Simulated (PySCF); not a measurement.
**Multinuclear NMR of C$_{6}$H$_{10}$F$_{3}$P**

Geometry:
| atom | x (Å) | y (Å) | z (Å) |
| --- | --- | --- | --- |
| C1 | 2.776 | -0.284 | -0.022 |
| C2 | 1.445 | -0.917 | 0.364 |
| P3 | 0.081 | -0.343 | -0.768 |
| C4 | -1.351 | -1.127 | 0.129 |
| C5 | -2.679 | -0.695 | -0.479 |
| C6 | -0.108 | 1.335 | -0.031 |
| F7 | -0.228 | 1.447 | 1.308 |
| C8 | -0.126 | 2.430 | -0.777 |
| F9 | -0.011 | 2.384 | -2.097 |
| F10 | -0.254 | 3.683 | -0.363 |
| H11 | 2.737 | 0.798 | 0.092 |
| H12 | 3.576 | -0.665 | 0.609 |
| H13 | 3.018 | -0.506 | -1.059 |
| H14 | 1.190 | -0.686 | 1.401 |
| H15 | 1.502 | -2.003 | 0.257 |
| H16 | -1.308 | -0.875 | 1.192 |
| H17 | -1.226 | -2.209 | 0.028 |
| H18 | -2.821 | 0.380 | -0.374 |
| H19 | -3.507 | -1.199 | 0.016 |
| H20 | -2.711 | -0.938 | -1.539 |

One conformer, rapidly exchanging positions averaged, no solvent model, non-relativistic Hamiltonian. PBE0/pcSseg-1 with gauge-including orbitals; geometry from GFN2-xTB; PySCF.

Problem. Where does 19F resonate?

Solution. 
```
atoms       environment  σ (ppm)  δ (ppm)
  F10  vinylic fluorine    256.1    -85.1
   F9  vinylic fluorine    284.5   -110.7
   F7  vinylic fluorine    387.3   -203.5
```

Shieldings were converted by a linear fit to measured shifts: 19F (scatter 6.0 ppm rms, 7.0 ppm with the 5 outliers that the fit left out vs CFCl3, solution or neat liquid, with a term for F on sp3 carbon). Occasional misses reach two or three times the rms, and more in compound classes unlike the fitted ones.

On a 400 MHz spectrometer 19F resonates near 376.4 MHz, so 1 ppm is 376.4 Hz.

Problem. Where does 31P resonate?

Solution. 
```
atoms               environment  σ (ppm)  δ (ppm)
   P3  phosphorus bonded to 3 C    357.6    -26.2
```

Shieldings were converted by a linear fit to measured shifts: 31P: δ = 270.09 − 0.828σ (rms 18.1 ppm, 64 shifts vs H3PO4, solution or neat liquid). A few per cent of atoms miss by over 2 rms, more outside the fitted compound classes.

On a 600 MHz spectrometer 31P resonates near 242.9 MHz, so 1 ppm is 242.9 Hz.

Timing: the PBE0/pcSseg-1 NMR shielding run behind this (20 atoms in its input) needed 42 s of wall time on one thread (processor not recorded).
